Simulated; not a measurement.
Reaction (redistribution): `[MgH][Cl]` + `[CH3][Mo](=[NH])(=[NH])[Cl]` → `[CH3][MgH]` + `[NH]=[Mo](=[NH])([Cl])[Cl]`

Gas-phase electronic energies from the program, PBE0-D4/def2-TZVP geometries. CBS: MP2 limit from def2 TZ/QZ plus the TZ coupled-cluster correction, frozen cores. Functionals use def2-TZVPP. def2 core potentials past Kr. For Mg, Mo outer-core shells are correlated without core-valence functions, which leaves a few kJ/mol of doubt a bond. One conformer a species, not always the lowest.

| level | ΔE (kcal/mol) | difference from CCSD(T)/CBS |
| --- | --- | --- |
| revPBE-D4 | 17.7 | -3.2 |
| B97M-V | 18.9 | -2.0 |
| r2SCAN0-D4 | 21.8 | 0.9 |
| PBE | 17.7 | -3.2 |
| PBE0 | 20.1 | -0.8 |
| MP2/def2-SVP | 20.7 | -0.2 |
| HF/def2-TZVPP | 26.0 | 5.1 |
| CCSD/def2-TZVPP | 22.5 | 1.6 |
| SCS-MP2/def2-QZVPP | 19.0 | -1.9 |
| CCSD/CBS(def2) | 22.4 | 1.5 |
| CCSD(T)/CBS | 20.9 | 0 |

Largest T1 diagnostic among the species: 0.021, so the coupled-cluster value is less sure than usual.

From BLYP to BHLYP (50 % exact exchange), in def2-TZVPP and without D4, ΔE moves by +4.5 kcal/mol. At CCSD(T), def2-SVP lies +2.5 kcal/mol from the extrapolated value and def2-TZVPP +0.0 kcal/mol. In def2-TZVPP, CCSD(T) changes the Hartree–Fock value by −5.1 kcal/mol (the triples alone add −1.5 kcal/mol) and MP2 changes it by −8.2 kcal/mol.

CCSD(T)/CBS has its own doubt, a few kJ/mol and more with outer-core shells, so smaller differences from it don't rank the levels.

Wall-clock times of runs on species here (3 to 10 atoms): revPBE-D4/def2-TZVPP single point (4 runs), 0.35 to 3.9 s each; r2SCAN0-D4/def2-TZVPP single point (4 runs), 0.8 to 12 s each; CCSD(T)/def2-QZVPP single point (2 runs), 6 to 40 s each; PBE0-D4/def2-TZVP vibrational analysis (4 runs), 3.8 s to 3.1 min each. They ran on 2 to 4 threads of various Arm Neoverse and Intel Xeon processors (where recorded). Some hosts were shared, so the times are rough. The program was a development build.
